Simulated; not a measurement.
Charge is removed step by step from the 7s level of No, starting from [Rn] 5f14 7s2. Calculated with a radial shooting solver on a logarithmic mesh with Libxc functionals: scalar-relativistic Kohn-Sham, r2SCAN, spin-unpolarised, spherical densities, finite nucleus; meta-GGA in the generalised Kohn-Sham scheme; Fermi nuclear charge, rms radius 5.9 fm (estimated from 0.836 A^(1/3) + 0.57 fm).

| removed (e) | E - E(0) (eV) | eigenvalue (eV) | E minus straight line (eV) |
|---|---|---|---|
| 0 | 0.000 | -4.212 | 0.000 |
| 0.1 | 0.446 | -4.724 | -0.238 |
| 0.2 | 0.944 | -5.243 | -0.425 |
| 0.3 | 1.494 | -5.769 | -0.560 |
| 0.4 | 2.097 | -6.300 | -0.642 |
| 0.5 | 2.753 | -6.836 | -0.671 |
| 0.6 | 3.463 | -7.376 | -0.646 |
| 0.7 | 4.227 | -7.920 | -0.566 |
| 0.8 | 5.046 | -8.468 | -0.432 |
| 0.9 | 5.920 | -9.018 | -0.244 |
| 1 | 6.848 | -9.570 | 0.000 |

Removing the whole electron costs 6.848 eV by Delta-SCF, against 4.212 eV from minus the eigenvalue at the starting occupation. Slater's transition state (half an electron removed) gives 6.836 eV. Integrating minus the eigenvalue over the occupation (Janak's theorem) gives 6.854 eV. In this scalar-relativistic scheme the density is built from large components alone, so the theorem holds only approximately. The mean slope of the eigenvalue, de/dn, is 5.36 eV per electron. Ionisation energy of No in the NIST Atomic Spectra Database: 6.626 eV (measured).

Beside tabulated values, note that spin-unpolarised runs miss the spin-polarisation part of the exchange energy of open shells, and scalar-relativistic runs lack spin-orbit coupling.

Timing: 11 timed runs behind this needed 0.17 to 0.28 s of wall time each (median 0.2 s), on one thread (processor not recorded).
